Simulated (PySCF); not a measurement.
From one molecule to another.

First species: C₄H₈OP₂.
Atom-mapped SMILES: `[CH2:1]=[CH:2][C@@H:3]1[CH2:4][P@@:5]1(=[O:6])[PH2:7]` (hydrogens: H8, H9 on C1; H10 on C2; H11 on C3; H12, H13 on C4; H14, H15 on P7)

Second species: C₂H₁₀BN.
InChI=1S/C2H10BN/c1-4(2)3/h4H,1-3H3

Levels: PBE0/def2-SVPD for dipole moment, HOMO energy, LUMO energy, HOMO–LUMO gap, static isotropic polarisability and electronic spatial extent ⟨r²⟩ about the centre of nuclear charge; TDDFT PBE0/def2-SVPD for lowest singlet excitation; TDA PBE0/def2-SVPD for lowest triplet excitation (Tamm–Dancoff); ΔSCF PBE0/def2-SVPD for vertical ionisation energy; PBE0-D3(BJ)/def2-SVP for rotational constant A and rotational constant C. Geometries: PBE0-D3(BJ)/def2-SVP. Each structure is a single optimised conformer of the isolated species, non-relativistic unless stated; the electronic structure was computed with PySCF and density fitting.

The conformers computed, where there is a choice (atom-mapped SMILES and torsion angles):
- `[CH2:1]=[CH:2][C@@H:3]1[CH2:4][P@@:5]1(=[O:6])[PH2:7]`: C1–C2–C3–C4 -143°, H–P7–P5–C4 161°, H–P7–P5–C4 -105°

```json
{"property": "dipole moment", "column X": "3.40 D", "column Y": "5.16 D"}
{"property": "HOMO energy", "column X": "-6.94 eV", "column Y": "-7.66 eV"}
{"property": "LUMO energy", "column X": "-0.71 eV", "column Y": "0.15 eV"}
{"property": "HOMO–LUMO gap", "column X": "6.23 eV", "column Y": "7.81 eV"}
{"property": "lowest singlet excitation", "column X": "5.13 eV", "column Y": "6.70 eV"}
{"property": "lowest triplet excitation (Tamm–Dancoff)", "column X": "3.98 eV", "column Y": "6.59 eV"}
{"property": "static isotropic polarisability", "column X": "105.9 au", "column Y": "54.6 au"}
{"property": "vertical ionisation energy", "column X": "8.64 eV", "column Y": "10.14 eV"}
{"property": "electronic spatial extent ⟨r²⟩ about the centre of nuclear charge", "column X": "1278 bohr²", "column Y": "350 bohr²"}
{"property": "rotational constant A", "column X": "3.118 GHz", "column Y": "8.192 GHz"}
{"property": "rotational constant C", "column X": "0.970 GHz", "column Y": "4.631 GHz"}
```

Q: Which column belongs to which species?

A: Column X is the first species and column Y the second. The first has 15 atoms and 70 electrons, the second 14 and 34.

Q: How does each property change from the first species to the second?

A: dipole moment +1.76 D; HOMO energy -0.72 eV; LUMO energy +0.86 eV; HOMO–LUMO gap +1.58 eV; lowest singlet excitation +1.57 eV; lowest triplet excitation (Tamm–Dancoff) +2.61 eV; static isotropic polarisability -51.3 au; vertical ionisation energy +1.50 eV; electronic spatial extent ⟨r²⟩ about the centre of nuclear charge -928 bohr²; rotational constant A +5.074 GHz; rotational constant C +3.661 GHz.

On the first: No computed singlet falls in the visible range (750 to 380 nm, 1.65 to 3.26 eV); S1 lies 1.87 eV above its blue end. The polarisability is 15.70 Å³ as a volume (1 au = 0.148185 Å³), or 1.51 au for each of the 70 electrons.

On the second: The polarisability is 8.09 Å³ as a volume (1 au = 0.148185 Å³), or 1.60 au for each of the 34 electrons. No computed singlet falls in the visible range (750 to 380 nm, 1.65 to 3.26 eV); S1 lies 3.44 eV above its blue end.

Wall times with 14 to 15 atoms in the input: PBE0-D3(BJ)/def2-SVP geometry optimisation (2 runs), 8.4 to 71 s each; TDDFT PBE0/def2-SVPD (2 runs), 28 s to 3 min each. They ran on one thread of Intel Xeon 6975P-C (where recorded). This isn't a like-for-like benchmark. Some hosts were shared with other jobs.
